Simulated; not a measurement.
A set of 12 reactions (ligand exchange), with CCSD(T)/CBS values in kJ/mol:

```csv
reaction,ΔE
`CC(O)(F)[SeH]` + `OPO` → `OP(O)[SeH]` + `CC(O)F`,-72.0
`OC[AsH2]` + `CN[SiH3]` → `CN([SiH3])[AsH2]` + CH₃OH,-7.3
`CO[SiH2]B(O)F` + H₂Se → `CO[SiH2][SeH]` + `OBF`,-88.3
`[SiH3]OBS` + `OCF` → `FCOBO[SiH3]` + H₂S,-60.4
`F[Si@@H]1O[C@H]1[SiH3]` + CH₃SH → `CS[SiH3]` + `F[SiH]1CO1`,-55.3
`OB([SiH3])Cl` + `OB(O)O[SiH3]` → `OB(O[SiH3])O[SiH3]` + `OBCl`,-95.6
`SB(Cl)Cl` + `O[SiH3]` → `[SiH3]OB(S)Cl` + HCl,-46.7
`N[SiH2]C[SiH2]N` + `[NH2][InH2]` → `N[SiH2][NH][InH2]` + `C[SiH2]N`,-87.8
`O[SiH2][CH2][GaH2]` + HBr → `[GaH2][Br]` + `C[SiH2]O`,-110.6
`C[O][Al]([F])[Cl]` + H₂S → `[F][Al]([SH])[Cl]` + CH₃OH,19.2
`O[B](F)[GeH2][SiH3]` + `[OH][Sn][F]` → `[F][Sn][O][SiH3]` + `O[B](F)[GeH3]`,-88.8
`C#[C][Al]([CH3])[CH3]` + H–F → `[CH3][Al]([CH3])[F]` + `C#C`,-126.8
```

Calculated with an electronic-structure code (gas phase, PBE0-D4/def2-TZVP geometries, no zero-point term in ΔE). CBS: MP2 limit from def2 TZ/QZ plus the TZ coupled-cluster correction, frozen cores. This one scheme is used for every species. DFT in def2-TZVPP. B3LYP here is the variant with VWN-RPA as its local correlation; programs differ in this. def2 core potentials past Kr. For As, Br, Ga, Ge, In, Se, Sn outer-core shells are correlated without core-valence functions, which leaves a few kJ/mol of doubt a bond. Scalar relativity is left out up to krypton. Each species was taken in one conformer, which may not be the lowest. Close contacts that the SMILES don't draw, and that count in the energies: In···N 2.39 Å in `N[SiH2][NH][InH2]`; Ga···O 2.24 Å in `O[SiH2][CH2][GaH2]`.

(1) Give the mean, mean absolute and largest difference (level minus CCSD(T)/CBS, kJ/mol) for: PBE-D4, B3LYP-D4, ωB97X-V, ωB97M-V, B2PLYP, PBE, PBE0, B3LYP, MP2/def2-TZVPP, SCS-MP2/def2-TZVPP, CCSD/def2-TZVPP, HF/def2-QZVPP, SCS-MP2/def2-QZVPP, MP2/CBS(def2). (An estimate is asked.)

The largest T1 diagnostic in the set is 0.018, for `[OH][Sn][F]` (customary mark 0.02).

CCSD(T)/CBS is a level of theory with its own doubt, and the functionals carry their triple-zeta basis error, so these figures describe this set and don't rank the functionals.

## Answers

(1) The calculation gave: 
```json
{"level": "PBE-D4", "mean": "7.2", "mean absolute": "10.3", "largest": "21.9"}
{"level": "B3LYP-D4", "mean": "-0.3", "mean absolute": "4.6", "largest": "14.3"}
{"level": "ωB97X-V", "mean": "0.9", "mean absolute": "3.3", "largest": "9.5"}
{"level": "ωB97M-V", "mean": "0.2", "mean absolute": "2.6", "largest": "9.4"}
{"level": "B2PLYP", "mean": "-1.2", "mean absolute": "4.2", "largest": "-12.3"}
{"level": "PBE", "mean": "7.0", "mean absolute": "11.5", "largest": "23.4"}
{"level": "PBE0", "mean": "3.6", "mean absolute": "8.4", "largest": "15.2"}
{"level": "B3LYP", "mean": "-0.6", "mean absolute": "6.1", "largest": "-20.0"}
{"level": "MP2/def2-TZVPP", "mean": "-0.5", "mean absolute": "3.4", "largest": "-6.4"}
{"level": "SCS-MP2/def2-TZVPP", "mean": "-1.7", "mean absolute": "4.2", "largest": "-12.5"}
{"level": "CCSD/def2-TZVPP", "mean": "0.0", "mean absolute": "3.6", "largest": "-6.1"}
{"level": "HF/def2-QZVPP", "mean": "-12.0", "mean absolute": "13.8", "largest": "-40.0"}
{"level": "SCS-MP2/def2-QZVPP", "mean": "-2.9", "mean absolute": "4.3", "largest": "-12.0"}
{"level": "MP2/CBS(def2)", "mean": "-2.0", "mean absolute": "3.7", "largest": "-11.0"}
```

Wall-clock times of runs on species here (2 to 15 atoms): PBE-D4/def2-TZVPP single point (46 runs), 0.2 to 12 s each on 2 to 4 threads, plus one NVIDIA H100 GPU for 2 of the runs; B3LYP-D4/def2-TZVPP single point (46 runs), 0.25 to 15 s each on 2 to 4 threads, plus one NVIDIA H100 GPU for 2 of the runs; wB97X-V/def2-TZVPP single point (46 runs), 0.4 to 22 s each on 2 to 4 threads, plus one NVIDIA H100 GPU for 2 of the runs; CCSD(T)/def2-QZVPP single point (13 runs), 0.75 s to 4.8 min each on 2 to 4 threads, plus one NVIDIA H100 GPU for 2 of the runs; PBE0-D4/def2-TZVP relaxation (46 runs), 0.6 s to 12 min each on 2 to 4 threads, plus one NVIDIA H100 GPU for 3 of the runs; PBE0-D4/def2-TZVP vibrational analysis (39 runs), 1.2 s to 4.5 min each on 2 to 4 threads, plus one NVIDIA H100 GPU for one of the runs. They ran on various AMD EPYC, Arm Neoverse and Intel Xeon processors (where recorded). Some hosts and some GPUs were shared, and the program was a development build.
